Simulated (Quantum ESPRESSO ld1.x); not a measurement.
Task: Po37+, 47 electrons, occupied as [Kr] 4d10 4f1. All-electron calculation, Dirac Kohn-Sham, BLYP, spin-unpolarised, spherical densities, point nucleus; open shells are shared between the two j in proportion to 2j + 1. Program: ld1.x of Quantum ESPRESSO 7.5.

Spin-orbit splittings of the eigenvalues, e(l+1/2) - e(l-1/2), with zeta = 2 splitting/(2l+1) and mean radii in bohr:

shell  occ.  splitting (eV)  zeta (eV)  <r> j=l-1/2  <r> j=l+1/2
2p        6            2456       1638      0.05292      0.06210
3p        6           558.4      372.3       0.1579       0.1741
3d       10           117.8      47.13       0.1510       0.1559
4p        6           164.2      109.5       0.3462       0.3730
4d       10               ?          ?       0.3639       0.3715
4f        1           9.482      2.709       0.3443       0.3475

Estimate the 4d splitting.

Result: 33.45 eV (zeta = 13.38 eV).

Timing: the run behind this took 1.1 s on one thread (processor not recorded).
